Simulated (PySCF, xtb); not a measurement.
tert-butanol (C₄H₁₀O), SMILES CC(C)(C)O. Other conformers were not sampled.

Harmonic wavenumbers (cm⁻¹) from GFN2-xTB in xtb at its own minimum, in rising order: 152, 215, 226, 295, 325, 333, 408, 450, 459, 787, 940, 944, 958, 958, 1015, 1029, 1136, 1226, 1236, 1327, 1395, 1397, 1416, 1471, 1489, 1490, 1491, 1497, 1508, 3012, 3017, 3040, 3041, 3043, 3045, 3050, 3052, 3054, 3550.

### Question
What does PySCF with PBE0-D3(BJ)/def2-SVP give at its own minimum? (An estimate is asked for; the answer gives what the named calculation found.)

### Answer
212, 269, 279, 314, 342, 346, 417, 466, 475, 774, 916, 931, 944, 969, 1020, 1035, 1163, 1258, 1265, 1349, 1379, 1396, 1407, 1439, 1450, 1454, 1469, 1482, 1489, 3044, 3048, 3063, 3136, 3141, 3160, 3161, 3165, 3169, 3870. Paired by order, the mean absolute difference is 44 cm⁻¹ and the zero-point energies are 83.6 and 85.3 kcal/mol.
